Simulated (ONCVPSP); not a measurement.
## Building the ONCV potential for rhodium (Rh) (PBE, scalar-relativistic).

* Element: rhodium (Rh)
* Generator: ONCVPSP 4.0.1
* Type: optimised norm-conserving Vanderbilt (ONCV)
* Functional: PBE
* Relativity: scalar-relativistic
* Frozen core: [Ar] 3d10
* Valence charge: 17
* Reference configuration: 4s2 4p6 4d8 5s1
* Partial waves: 4s+5s: rc 1.60 bohr, ncon 5, nbas 8, qcut 9.4 1/bohr, 2 projectors; 4p: rc 0.40 bohr, ncon 5, nbas 9, qcut 22.4 1/bohr, 2 projectors, debl 1.6 Ha; 4d: rc 1.65 bohr, ncon 4, nbas 8, qcut 9.9 1/bohr, 2 projectors, debl 1.4 Ha
* Local potential: polynomial inside 0.40 bohr (lpopt 4, dvloc0 1 Ha)
* Core correction: polynomial model core, fcfact 0.3

All-electron outer shells of the reference configuration (PBE, scalar-relativistic, ld1.x):

| shell | level (eV) | outermost node (bohr) | outermost maximum (bohr) |
| --- | --- | --- | --- |
| 3d | -300.61 | – | 0.29 |
| 4s | -82.49 | 0.47 | 0.88 |
| 4p | -50.42 | 0.47 | 0.94 |
| 4d | -5.94 | 0.46 | 1.14 |
| 5s | -4.30 | 1.19 | 2.63 |

Does this generation succeed?

No. ONCVPSP 4.0.1 stopped with "oncvpsp: lschvkbb ERROR 2 1 100": the bound-state solver with the separable projectors failed. The 4p radius of 0.40 bohr lies inside the outermost node of the all-electron wave at 0.47 bohr.

Run time: the ONCVPSP run behind this lasted 3.1 s of wall time on one thread (processor not recorded).
